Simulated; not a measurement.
The numbers below are computed, except where a source is named.
U I, 92 electrons, occupied as [Rn] 5f4 6d1 7s1 (not the ground configuration). Code: a radial shooting solver on a logarithmic mesh with Libxc functionals. Model: Dirac Kohn-Sham, LDA (Slater exchange, Perdew-Wang correlation), spin-unpolarised, spherical densities, point nucleus; open shells are shared between the two j in proportion to 2j + 1.

X-ray form factor f0, the Fourier transform of the density (f0(0) = 92):

| sin(theta)/lambda (1/angstrom) | f0 (electrons) |
|---|---|
| 0.05 | 90.278 |
| 0.1 | 86.383 |
| 0.15 | 81.842 |
| 0.2 | 77.226 |
| 0.25 | 72.771 |
| 0.3 | 68.622 |
| 0.4 | 61.400 |
| 0.5 | 55.392 |
| 0.6 | 50.244 |
| 0.8 | 41.854 |
| 1 | 35.451 |
| 1.25 | 29.263 |
| 1.5 | 24.360 |
| 2 | 17.734 |

The run behind this took 0.42 s on one thread (processor not recorded).
